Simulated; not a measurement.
Results of a calculation; reference values are marked as such.
Code: a radial shooting solver on a logarithmic mesh with Libxc functionals. Model: scalar-relativistic Kohn-Sham, LDA (Slater exchange, Perdew-Wang correlation), spin-polarised, spherical densities, finite nucleus; open shells are filled with parallel spins first (spin-orbit coupling, left out, can overturn this in heavy ions); Fermi nuclear charge, rms radius of each element as measured or else 0.836 A^(1/3) + 0.57 fm. Response by self-consistent Sternheimer equations with the Hartree and adiabatic LDA kernel, the relativistic mass of each level held fixed and spin-orbit coupling left out. For heavy and open-shell atoms this level of theory can miss by tens of per cent. Estimate the static dipole polarisabilities of Lr+ ([Rn] 5f14 7s2) and Xe ([Xe]) and the C6 coefficients of the three pairs.

Answer. alpha = 45.87 and 28.73 bohr^3; C6 = 466.9 (Lr+-Lr+), 370.4 (Lr+-Xe), 306.5 (Xe-Xe) hartree bohr^6.

Timing: of two timed runs behind this, the shorter needed 1.2 s of wall time and the longer 2.1 s, on one thread (processor not recorded).
